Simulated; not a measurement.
The program was given this input:
Input:
```yaml
crystal:
  periodic: [false, false, false]
  atoms:
    - {symbol: Si, position_ang: [0.03650883, -0.43358581, -0.36506855]}
    - {symbol: C, position_ang: [1.53191651, 0.70441595, 0.02861041]}
    - {symbol: C, position_ang: [-1.59066006, -0.00589419, 0.55995929]}
    - {symbol: H, position_ang: [0.46724040, -1.52735808, 0.70404964]}
    - {symbol: H, position_ang: [-0.37186753, 0.39533092, -1.65687240]}
    - {symbol: H, position_ang: [1.34621039, 1.75174239, -0.21270573]}
    - {symbol: H, position_ang: [2.39066044, 0.39037068, -0.56582162]}
    - {symbol: H, position_ang: [1.83806531, 0.66049153, 1.07444453]}
    - {symbol: H, position_ang: [-2.37613987, -0.69396032, 0.24531429]}
    - {symbol: H, position_ang: [-1.94958409, 1.00202939, 0.34811853]}
    - {symbol: H, position_ang: [-1.50324740, -0.09957575, 1.64301434]}
basis:
  gaussian:
    orbitals: 6-31G*
total_charge: -1
magnetization: {spin_polarized: true, initial_magnetization: 1}
correlation: {method: ccsd_t, diis_vectors: 2}
```

Q: What is the computed SCF-reference <S^2> (unnamed code with CCSD(T)/6-31G*)?

A: 0.757

Q: Estimate the number of basis functions that CCSD(T)/6-31G* returns for this input.

A: 65

Q: Predict the T1 diagnostic from CCSD(T)/6-31G*.

A: 0.013

Q: What is the computed coupled-cluster correlation energy (without the perturbative part) (CCSD(T)/6-31G*)?

A: -0.3985 Eh

Q: Predict the total energy from CCSD(T)/6-31G*.

A: -369.6164 Eh

A gas-phase anion may not be bound at this level; its values then depend on the basis.
